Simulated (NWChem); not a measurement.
```json
[
 {"": "A", "SMILES": "[SiH3]B([SiH3])Cl", "formula": "BSi2H6Cl", "geometry optimised at": "PBE-D3(BJ)/def2-SVP"},
 {"": "B", "SMILES": "[W](=[S])(=[O])([F])[CH3]", "formula": "CH3FOSW", "geometry optimised at": "PBE0/def2-SVP"},
 {"": "C", "SMILES": "[F][Ge][Br]", "formula": "GeBrF, singlet", "geometry optimised at": "PBE-D3(BJ)/def2-SVP"},
 {"": "D", "SMILES": "F[SiH]1CCC1", "formula": "C3H7FSi", "geometry optimised at": "B3LYP/6-31G* (spherical d)"}
]
```

### Question
Rank by dipole moment, lowest first, as NWChem gives it at RPBE/def2-SVP; def2 core potentials past Kr. Flexible species stand in one conformer each, which need not be the lowest.

### Answer
A (0.19 D), D (1.51 D), C (1.95 D), B (2.60 D)
